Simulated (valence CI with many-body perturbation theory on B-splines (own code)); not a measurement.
**Level structure of No LXXXIX**

Computed by configuration interaction combined with many-body perturbation theory (CI+MBPT): four valence electrons over a frozen Dirac-Fock core [Ne], a basis of 11 s, 11 p, 9 d, 7 f, 5 g, 2 h, 1 i functions for each j, with the one-electron correlation potential Σ1 (screened to all orders), the two-electron term Σ2, the three-electron term Σ3, Breit, model QED; selected single and double excitations, second order for the rest (own B-spline code, finite nucleus).

The last digits are not significant, and no measured levels were compared; by estimate large intervals hold to a few tenths of a per cent, small ones and those within an open d or f shell to about a per cent.

Levels 1 to 45 of 77, with energies above the lowest level, (3s^2 3p1/2^2) J=0. "Leading %" is the weight of the configuration and term that name the level; weights of strongly mixed levels are sums over their largest components and can fall short. In the jj column 3d3/2^4 stands for four electrons in 3d with j = 3/2.

| No. | Configuration | Term | J | E (Ry) | Leading % | Second component | g | Leading jj |
| --- | --- | --- | --- | --- | --- | --- | --- | --- |
| 1 | 3s2 3p2 | 3P | 0 | 0.00 | 67 | 33 % 3s2 3p2 1S |  | 3s^2 3p1/2^2 (100 %) |
| 2 | 3s2 3p2 | 3P | 1 | 130.09 | 100 |  | 1.476 | 3s^2 3p1/2 3p3/2 (100 %) |
| 3 | 3s2 3p2 | 1D | 2 | 131.00 | 66 | 34 % 3s2 3p2 3P | 1.138 | 3s^2 3p1/2 3p3/2 (100 %) |
| 4 | 3s 3p3 | 3P° | 2 | 151.63 | 48 | 23 % 3s 3p3 5S° | 1.464 | 3s 3p1/2^2 3p3/2 (97 %) |
| 5 | 3s 3p3 | 1P° | 1 | 153.98 | 22 | 21 % 3s 3p3 3D° | 1.024 | 3s 3p1/2^2 3p3/2 (69 %) |
| 6 | 3s2 3p 3d | 3F° | 2 | 154.42 | 73 | 19 % 3s2 3p 3d 1D° | 0.752 | 3s^2 3p1/2 3d3/2 (97 %) |
| 7 | 3s2 3p 3d | 3D° | 1 | 160.39 | 35 | 22 % 3s2 3p 3d 1P° | 0.911 | 3s^2 3p1/2 3d3/2 (69 %) |
| 8 | 3s 3p2 3d | 3D | 1 | 176.53 | 48 | 33 % 3s 3p2 3d 5F | 0.460 | 3s 3p1/2^2 3d3/2 (100 %) |
| 9 | 3s 3p2 3d | 3D | 2 | 177.42 | 30 | 15 % 3s 3p2 3d 3F | 1.083 | 3s 3p1/2^2 3d3/2 (100 %) |
| 10 | 3s2 3p 3d | 3P° | 2 | 182.84 | 47 | 35 % 3s2 3p 3d 3D° | 1.266 | 3s^2 3p1/2 3d5/2 (99 %) |
| 11 | 3s2 3p 3d | 3F° | 3 | 183.14 | 47 | 31 % 3s2 3p 3d 1F° | 1.084 | 3s^2 3p1/2 3d5/2 (100 %) |
| 12 | 3s 3p2 3d | 3D | 3 | 204.45 | 39 | 16 % 3s 3p2 3d 5D | 1.313 | 3s 3p1/2^2 3d5/2 (100 %) |
| 13 | 3s 3p2 3d | 3D | 2 | 206.11 | 26 | 23 % 3s 3p2 3d 3F | 1.031 | 3s 3p1/2^2 3d5/2 (100 %) |
| 14 | 3s2 3p2 | 3P | 2 | 262.09 | 66 | 34 % 3s2 3p2 1D | 1.303 | 3s^2 3p3/2^2 (99 %) |
| 15 | 3s2 3p2 | 1S | 0 | 264.33 | 66 | 32 % 3s2 3p2 3P |  | 3s^2 3p3/2^2 (99 %) |
| 16 | 3s 3p3 | 3D° | 2 | 280.34 | 50 | 44 % 3s 3p3 5S° | 1.498 | 3s 3p1/2 3p3/2^2 (94 %) |
| 17 | 3s 3p3 | 3D° | 3 | 282.56 | 95 |  | 1.292 | 3s 3p1/2 3p3/2^2 (95 %) |
| 18 | 3s 3p3 | 3P° | 0 | 283.35 | 76 | 23 % 3s2 3p 3d 3P° |  | 3s 3p1/2 3p3/2^2 (76 %) |
| 19 | 3s 3p3 | 1D° | 2 | 284.67 | 44 | 21 % 3s2 3p 3d 3D° | 1.103 | 3s 3p1/2 3p3/2^2 (58 %) |
| 20 | 3s 3p3 | 3P° | 1 | 285.06 | 22 | 20 % 3s2 3p 3d 3P° | 1.221 | 3s 3p1/2 3p3/2^2 (66 %) |
| 21 | 3s 3p3 | 3P° | 1 | 286.84 | 35 | 26 % 3s 3p3 3S° | 1.307 | 3s 3p1/2 3p3/2^2 (99 %) |
| 22 | 3s2 3p 3d | 3F° | 3 | 288.82 | 49 | 38 % 3s2 3p 3d 1F° | 1.055 | 3s^2 3p3/2 3d3/2 (95 %) |
| 23 | 3s2 3p 3d | 3P° | 0 | 290.19 | 76 | 23 % 3s 3p3 3P° |  | 3s^2 3p3/2 3d3/2 (76 %) |
| 24 | 3s2 3p 3d | 3P° | 1 | 290.22 | 35 | 26 % 3s2 3p 3d 3D° | 1.129 | 3s^2 3p3/2 3d3/2 (66 %) |
| 25 | 3s 3p3 | 1D° | 2 | 290.45 | 32 | 29 % 3s2 3p 3d 3D° | 1.041 | 3s^2 3p3/2 3d3/2 (52 %) |
| 26 | 3s 3p2 3d | 5F | 2 | 303.49 | 36 | 16 % 3s 3p2 3d 3F | 1.075 | 3s 3p1/2 3p3/2 3d3/2 (89 %) |
| 27 | 3s 3p2 3d | 5D | 0 | 304.01 | 77 | 14 % 3s 3p2 3d 3P |  | 3s 3p1/2 3p3/2 3d3/2 (97 %) |
| 28 | 3s 3p2 3d | 5D | 1 | 304.23 | 48 | 24 % 3s 3p2 3d 5F | 1.079 | 3s 3p1/2 3p3/2 3d3/2 (100 %) |
| 29 | 3s 3p2 3d | 5F | 3 | 304.88 | 39 | 36 % 3s 3p2 3d 3F | 1.096 | 3s 3p1/2 3p3/2 3d3/2 (99 %) |
| 30 | 3s 3p2 3d | 3G | 4 | 306.83 | 33 | 23 % 3s 3p2 3d 1G | 1.115 | 3s 3p1/2 3p3/2 3d3/2 (99 %) |
| 31 | 3p4 | 3P | 2 | 306.95 | 32 | 16 % 3p4 1D | 1.249 | 3s 3p1/2 3p3/2 3d3/2 (49 %) |
| 32 | 3s 3p2 3d | 3F | 2 | 308.15 | 48 | 12 % 3s2 3d2 3F | 0.899 | 3s 3p1/2 3p3/2 3d3/2 (82 %) |
| 33 | 3p4 | 1S | 0 | 308.74 | 36 | 19 % 3p4 3P |  | 3p1/2^2 3p3/2^2 (55 %) |
| 34 | 3s 3p2 3d | 3D | 3 | 309.32 | 27 | 22 % 3s 3p2 3d 1F | 1.115 | 3s 3p1/2 3p3/2 3d3/2 (99 %) |
| 35 | 3s 3p2 3d | 3P | 1 | 309.91 | 25 | 17 % 3s 3p2 3d 5P | 1.375 | 3s 3p1/2 3p3/2 3d3/2 (99 %) |
| 36 | 3s 3p2 3d | 3G | 3 | 310.14 | 30 | 18 % 3s 3p2 3d 3F | 1.034 | 3s 3p1/2 3p3/2 3d3/2 (99 %) |
| 37 | 3s 3p2 3d | 3D | 1 | 310.28 | 44 | 15 % 3s 3p2 3d 5P | 1.001 | 3s 3p1/2 3p3/2 3d3/2 (100 %) |
| 38 | 3s 3p2 3d | 3D | 2 | 310.80 | 17 | 12 % 3p4 3P | 1.234 | 3s 3p1/2 3p3/2 3d3/2 (80 %) |
| 39 | 3s2 3p 3d | 3F° | 4 | 312.31 | 99 |  | 1.224 | 3s^2 3p3/2 3d5/2 (99 %) |
| 40 | 3s2 3d2 | 3F | 2 | 313.08 | 22 | 20 % 3s 3p2 3d 3F | 0.977 | 3s 3p1/2 3p3/2 3d3/2 (50 %) |
| 41 | 3s2 3p 3d | 1D° | 2 | 313.53 | 44 | 43 % 3s2 3p 3d 3P° | 1.195 | 3s^2 3p3/2 3d5/2 (99 %) |
| 42 | 3s 3p2 3d | 3D | 1 | 313.61 | 36 | 27 % 3s 3p2 3d 1P | 0.992 | 3s 3p1/2 3p3/2 3d3/2 (99 %) |
| 43 | 3s2 3d2 | 3P | 0 | 314.00 | 24 | 23 % 3p4 1S |  | 3s^2 3d3/2^2 (38 %) |
| 44 | 3s2 3p 3d | 3D° | 3 | 315.58 | 67 | 30 % 3s2 3p 3d 1F° | 1.204 | 3s^2 3p3/2 3d5/2 (98 %) |
| 45 | 3s2 3p 3d | 1P° | 1 | 316.87 | 61 | 28 % 3s2 3p 3d 3P° | 1.065 | 3s^2 3p3/2 3d5/2 (99 %) |

The ionisation energy to 3s2 3p 2P°_1/2 of the next ion comes out as 14953 eV (NIST: 15000 ± 300 eV (theoretical)). All 77 levels together are meant to be complete up to 348.94 Ry.

The run behind this needed 3.2 min on one thread of Intel Xeon Platinum 8488C (Sapphire Rapids). The host was shared with other jobs.
